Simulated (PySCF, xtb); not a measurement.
B(H)2(Cl)(SH2) (BClH4S), SMILES BCl.S (of its parts, which are bonded in the computed structure), neutral, multiplicity 1.

Harmonic wavenumbers (cm⁻¹) from xtb with GFN2-xTB at its own minimum, in rising order: 153, 190, 318, 505, 523, 640, 786, 899, 980, 1127, 1177, 2411, 2413, 2569, 2597.

What does PBE0-D3(BJ)/def2-TZVP (PySCF 2.14.0) give at its own minimum? (The exact figures need the calculation; the answer reports its results.)

204, 226, 380, 470, 610, 726, 831, 968, 1058, 1154, 1213, 2528, 2597, 2687, 2698. Paired by order, the mean absolute difference is 75 cm⁻¹ and the zero-point energies are 24.7 and 26.2 kcal/mol.
